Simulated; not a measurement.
Program: an electronic-structure code. Geometries: PBE0-D4/def2-TZVP. ΔE: electronic, gas phase. CCSD(T)/CBS is the MP2 limit (def2-TZVPP, def2-QZVPP) plus CCSD(T) − MP2 in def2-TZVPP, frozen cores. This one scheme is used for every species. Functionals use def2-TZVPP. For Ga outer-core shells are correlated without core-valence functions, which leaves a few kJ/mol of doubt a bond. Scalar relativity is left out up to krypton. Each species was taken in one conformer, which may not be the lowest.

Consider the ligand exchange at a Ga–O bond: `[CH3][GaH][O]CF` + `N=C=O` → `[CH3][GaH][N]=C=O` + `OCF`.

(1) Is it downhill or uphill in electronic energy at CCSD(T)/CBS, and by how much? (Best estimate.)

(2) What do these levels give: PBE-D4, ωB97X-V, ωB97M-V, r2SCAN, CCSD(T)/def2-TZVPP, HF/def2-QZVPP? (Estimate.)

Largest T1 diagnostic among the species: 0.018.

## Answers

(1) The calculation gave: Downhill: ΔE = -22.2 kJ/mol.

(2) The program gave: PBE-D4 -14.6, ωB97X-V -19.6, ωB97M-V -19.1, r2SCAN -16.0, CCSD(T)/def2-TZVPP -21.2, HF/def2-QZVPP -38.6 kJ/mol.

The D4 term adds +3.4 kJ/mol with B3LYP and +1.8 kJ/mol with PBE0; it sums over pairs of atoms, weighted by their polarisabilities, and B3LYP, whose exchange is more repulsive, gets the larger term. In def2-TZVPP, CCSD(T) changes the Hartree–Fock value by +17.5 kJ/mol (the triples alone add +3.3 kJ/mol) and MP2 changes it by +15.6 kJ/mol. From PBE to PBE0 (25 % exact exchange), in def2-TZVPP and without D4, ΔE moves by −7.7 kJ/mol.

B3LYP here is the variant with VWN-RPA as its local correlation; programs differ in this.

Wall times of runs on species here (4 to 11 atoms): PBE-D4/def2-TZVPP single point (4 runs), 0.85 to 2.9 s each; wB97X-V/def2-TZVPP single point (4 runs), 2.6 to 9.5 s each; MP2/def2-QZVPP single point (3 runs), 4.3 to 29 s each; CCSD(T)/def2-TZVPP single point (4 runs), 3.2 s to 5.2 min each. They ran on 2 to 4 threads of Arm Neoverse V1 (where recorded). Some hosts were shared with other jobs. The program was a development build.
